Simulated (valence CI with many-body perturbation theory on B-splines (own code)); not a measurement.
**Hyperfine factors and g values of Fl XLIX**

Computed by relativistic CI+MBPT: six valence electrons over a frozen Dirac-Fock core [Kr] 4d10 4f14, radial functions for each j: 9 s, 9 p, 8 d, 6 f, 3 g, 1 h, with the one-electron correlation potential Σ1 (screened to all orders), the two-electron term Σ2, the three-electron term Σ3, Breit, model QED; selected single and double excitations, second order for the rest, scaled by the run's own slope (own B-spline code, finite nucleus).

The last digits are not significant, and no measured levels were compared; by estimate large intervals hold to a few tenths of a per cent, small ones and those within an open d or f shell to about a per cent. The list stops below the first excitations out of the core. The start configuration was taken from a lighter ion of the sequence.

A/g_I is the dipole constant over the nuclear g factor μ/I (μ in nuclear magnetons, uniformly magnetised nucleus), B/Q the quadrupole constant per barn. Both hold the static response of the core; the bare values leave it out. Large factors of s and p1/2 electrons are usually good to 5 to 10 %; those of open d and f shells near neutrality can be off by tens of per cent, and small factors of p3/2, d and f electrons come from cancelling terms and can be off by a factor of two or in sign, in half-filled shells by more. B is blank for J = 1/2, where it vanishes, and for nearly pure S terms. Energies count from the lowest level. Levels with J = 0 are left out.

Levels are named by their leading jj configuration (3d3/2^4 stands for four electrons in 3d with j = 3/2), which in mixed levels can hold well under half, so a name can repeat and another be missing.

| Level | E (cm⁻¹) | g | A/g_I (MHz) | A/g_I bare | B/Q (MHz/b) | B/Q bare |
| --- | --- | --- | --- | --- | --- | --- |
| (5s^2 5p1/2^2 5p3/2^2) J=2 | 0 | 1.333 | 82600 | 76900 | 12900 | 12500 |
| (5s^2 5p1/2^2 5p3/2 5d3/2) J=2 | 1410700 | 1.049 | 65100 | 60700 | -3400 | -3410 |
| (5s^2 5p1/2^2 5p3/2 5d3/2) J=1 | 1438900 | 1.096 | 61000 | 56500 | -102000 | -96600 |
| (5s^2 5p1/2^2 5p3/2 5d3/2) J=3 | 1440800 | 1.081 | 63700 | 59300 | 246000 | 235000 |
| (5s^2 5p1/2^2 5p3/2 5d5/2) J=4 | 1814400 | 1.250 | 38600 | 36100 | 242000 | 229000 |
| (5s^2 5p1/2^2 5p3/2 5d5/2) J=2 | 1849700 | 1.228 | 22400 | 21000 | -144000 | -139000 |
| (5s^2 5p1/2^2 5p3/2 5d5/2) J=3 | 1921600 | 1.217 | 33800 | 31800 | -16700 | -17600 |
| (5s^2 5p1/2^2 5p3/2 5d5/2) J=1 | 1948600 | 1.065 | -41400 | -38100 | 30000 | 28000 |
| (5s^2 5p1/2 5p3/2^3) J=1 | 2410300 | 1.497 | -675000 | -656000 | -111000 | -106000 |
| (5s^2 5p1/2 5p3/2^3) J=2 | 2438500 | 1.157 | 839000 | 810000 | -233000 | -224000 |
| (5s^2 5p1/2^2 5d3/2^2) J=2 | 2844500 | 0.776 | 46500 | 43600 | 505 | 344 |

The calculation behind this took 8.3 min on one thread of Intel Xeon at 2.3 GHz. The host was shared, so the time is rough.
